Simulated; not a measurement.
Species: Ho3+. Configuration: [Kr] 4d10 4f10 5s2 5p5 5f1 (not the ground configuration).

All-electron calculation, scalar-relativistic Kohn-Sham, LDA (Slater exchange, Perdew-Zunger correlation), spin-unpolarised, spherical densities, finite nucleus; Fermi nuclear charge, rms radius 5.2022 fm. Program: a radial shooting solver on a logarithmic mesh with Libxc functionals.

Energy parts (Ry):
| part | energy |
|---|---|
| total | -25207.3806 |
| kinetic | 27250.1840 |
| electron-nucleus | -61595.1471 |
| Hartree | 9658.9124 |
| exchange-correlation | -521.3299 |

Orbitals (lengths in bohr, moments of r in powers of bohr; <r^-3> diverges for s and p1/2):
1s: occ. 2; eigenvalue (Ry) -4077.642
2s: occ. 2; eigenvalue (Ry) -684.7415
2p: occ. 6; eigenvalue (Ry) -607.3290; <r^-3> 13530
3s: occ. 2; eigenvalue (Ry) -155.3100
3p: occ. 6; eigenvalue (Ry) -131.6447; <r^-3> 2896
3d: occ. 10; eigenvalue (Ry) -101.5235; <r^-3> 386.4
4s: occ. 2; eigenvalue (Ry) -33.10834
4p: occ. 6; eigenvalue (Ry) -25.30698; <r^-3> 655.5
4d: occ. 10; eigenvalue (Ry) -14.75617; <r^-3> 73.43
4f: occ. 10; eigenvalue (Ry) -3.22752; <r^-3> 10.60
5s: occ. 2; eigenvalue (Ry) -6.49264
5p: occ. 5; eigenvalue (Ry) -4.56217; <r^-3> 95.11
5d: occ. 0; eigenvalue (Ry) -2.26052; <r^-3> 6.203
5f: occ. 1; eigenvalue (Ry) -0.87314; <r^-3> 0.3011
6s: occ. 0; eigenvalue (Ry) -2.00604
6p: occ. 0; eigenvalue (Ry) -1.54424; <r^-3> 17.34
6f: occ. 0; eigenvalue (Ry) -0.49799; <r^-3> 0.1781

The highest occupied level is 5f at -11.880 eV. The configuration is held as typed, so some empty levels lie below it. Summed over all electrons, <r^2> = 50.06 bohr^2, which gives a Langevin (diamagnetic) susceptibility term of -39.6 x 10^-6 cm^3/mol. The density falls to 0.001 e/bohr^3 at r = 4.46 bohr.

Timing: the calculation behind this took 0.2 s of wall time on one thread (processor not recorded).
